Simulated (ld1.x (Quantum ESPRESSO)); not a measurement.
U ultrasoft: all-electron and pseudo phase curves

* Element: U (Z = 92)
* Generator: ld1.x (Quantum ESPRESSO) 7.5
* Type: ultrasoft
* Functional: Wu–Cohen
* Relativity: non-relativistic
* Frozen core: [Xe] 4f14 5d10
* Valence charge: 14
* Reference configuration: 5f3 6s2 6p6 6d1 7s1 7p0 (charge +1)
* Partial waves: 6s (bound): rcut 2.10, rcutus 2.50 bohr; 7s (bound): rcut 2.10, rcutus 2.50 bohr; 6p (bound): rcut 2.85, rcutus 3.10 bohr; 7p (bound, empty): rcut 2.85, rcutus 3.10 bohr; 6d (bound): rcut 2.95, rcutus 3.25 bohr; 6d channel at 0.05 Ry: rcut 2.95, rcutus 3.25 bohr; 5f (bound): rcut 1.65, rcutus 1.80 bohr; 5f channel at -0.6 Ry: rcut 1.65, rcutus 1.80 bohr
* Local potential: all-electron potential smoothed inside 1.35 bohr (lloc = -1)
* Core correction: Bessel-smoothed model core inside 1.30 bohr
* Augmentation charge: PSQ, inside the norm-conserving radii

The phase is arctan(r·u′/u) with u = r·R(r), unwrapped; energies in Ry, scanned from -5 to 5 Ry. A pole is an energy at which the radial function vanishes at the test radius. The pseudo phase is shifted by a multiple of π to meet the all-electron one at the reference energy, and phase errors are pseudo minus all-electron; the curves can meet again beyond the range given. Levels narrower than the energy grid can be missing from the lists of poles.

| channel | radius (bohr) | reference energy (Ry) | poles, all-electron | poles, pseudo | unbroken range about the reference energy with phases within 0.05 rad | phase error 1 Ry above the reference energy (rad) |
| --- | --- | --- | --- | --- | --- | --- |
| s | 3.57 | -0.58 | -3.02, 1.29 | -3.02, 1.27 | below 2.9 | -0.001 |
| p | 3.57 | -0.39 | -1.96, 2.10 | -1.96, 3.96 | below -0.1 | +0.217 |
| d | 3.57 | -0.66 | -0.24, 3.79 | -0.23, 4.25 | below 1.3 | +0.000 |
| f | 3.57 | -1.13 | -1.11, 1.99 | -1.11, 1.99 | the whole range | +0.000 |

The ghost test of this file was not conclusive. Its overlap operator is not positive definite in a basis up to 400 Ry (lowest eigenvalue s -0.23, p -0.39), so the file is unfit for use: the generalised eigenproblem breaks down once the basis is large enough, and its test numbers describe a broken file.

Phases in the s channel:

```json
{"E (Ry)": "-5.00", "all-electron": "1.426", "pseudo": "1.426"}
{"E (Ry)": "-4.48", "all-electron": "1.414", "pseudo": "1.414"}
{"E (Ry)": "-3.96", "all-electron": "1.396", "pseudo": "1.396"}
{"E (Ry)": "-3.44", "all-electron": "1.359", "pseudo": "1.359"}
{"E (Ry)": "-2.92", "all-electron": "-1.689", "pseudo": "-1.689"}
{"E (Ry)": "-2.40", "all-electron": "-1.780", "pseudo": "-1.780"}
{"E (Ry)": "-1.88", "all-electron": "-1.839", "pseudo": "-1.839"}
{"E (Ry)": "-1.36", "all-electron": "-1.942", "pseudo": "-1.942"}
{"E (Ry)": "-0.84", "all-electron": "-2.239", "pseudo": "-2.239"}
{"E (Ry)": "-0.32", "all-electron": "-3.627", "pseudo": "-3.627"}
{"E (Ry)": "0.20", "all-electron": "-4.435", "pseudo": "-4.436"}
{"E (Ry)": "0.72", "all-electron": "-4.621", "pseudo": "-4.622"}
{"E (Ry)": "1.24", "all-electron": "-4.707", "pseudo": "-4.709"}
{"E (Ry)": "1.76", "all-electron": "-4.766", "pseudo": "-4.771"}
{"E (Ry)": "2.28", "all-electron": "-4.824", "pseudo": "-4.836"}
{"E (Ry)": "2.80", "all-electron": "-4.905", "pseudo": "-4.941"}
{"E (Ry)": "3.32", "all-electron": "-5.077", "pseudo": "-5.275"}
{"E (Ry)": "3.84", "all-electron": "-5.892", "pseudo": "-7.128"}
{"E (Ry)": "4.36", "all-electron": "-7.369", "pseudo": "-7.640"}
{"E (Ry)": "4.88", "all-electron": "-7.643", "pseudo": "-7.761"}
```

The run behind this took 3.1 s on one thread (processor not recorded).
